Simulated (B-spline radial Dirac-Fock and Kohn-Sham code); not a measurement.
## Atomic SCF run for Pa

ΔSCF core binding energies without Breit or QED terms, calculated with a radial B-spline solver. Keys: rel is the Hamiltonian (dirac, or spin-free x2c and nr, where L3 and M5 stand for the whole 2p and 3d shells), method is hf or an exchange,correlation pair (spin-unpolarised, also for the hole states), nuc the nuclear model, radius_factor scales its radius, rmax is the box in bohr, h the logarithmic mesh step, order the B-spline order, points the quadrature points per cell, c_factor scales the speed of light, and damp, ndamp, maxit and tol steer the iteration. The run stops when the commutator error falls below 10·tol·max(1, Z/10), or the numerical noise floor, and the energy has settled to about 1e-8 Ha; the virial ratio is −V/T.

Input (task.json):

```json
{"items": [{"Z": 91, "q": 0, "cfg": [[1, 0, 2], [2, 0, 2], [2, 1, 6], [3, 0, 2], [3, 1, 6], [3, 2, 10], [4, 0, 2], [4, 1, 6], [4, 2, 10], [4, 3, 14], [5, 0, 2], [5, 1, 6], [5, 2, 10], [5, 3, 2], [6, 0, 2], [6, 1, 6], [6, 2, 1], [7, 0, 2]], "A": 231, "rrms": 5.6995, "do": "settings", "holes": ["K", "L3", "M5"],
  "settings": [{"rel": "dirac", "method": "hf", "nuc": "fermi", "radius_factor": 1.0, "rmax": 45.0, "h": 0.3, "order": 8, "points": 10, "c_factor": 1.0, "maxit": 60, "damp": 0.8, "ndamp": 3, "tol": 1e-08}]}]}
```

Command: `python xray2_run.py task.json out`

Ground-state iterations:

```
iter   energy (Ha)        error
   1   -27270.28650789  3.46e+00
   2   -27273.21008313  1.93e-01
   3   -27273.65592509  1.41e-01
   4   -27273.90963138  1.01e-01
   5   -27272.83379366  1.48e-01
   6   -27273.99111447  8.39e-02
   7   -27274.17312939  3.82e-02
   8   -27274.21606934  1.76e-02
   9   -27274.22918712  5.88e-03
  10   -27274.23059309  2.33e-03
  11   -27274.23086443  1.27e-04
  12   -27274.23086540  8.81e-05
  13   -27274.23086570  1.99e-05
  14   -27274.23086571  2.79e-06
  15   -27274.23086571  1.05e-06
  16   -27274.23086571  1.71e-08
```

The ground state converged in 16 iterations, with total energy -27274.23087 Ha, virial ratio 1.82281 and highest orbital energy -4.96 eV. ΔSCF binding energies: K (1s) 113306.5 eV, L3 (2p3/2) 16791.3 eV, M5 (3d5/2) 3453.2 eV.
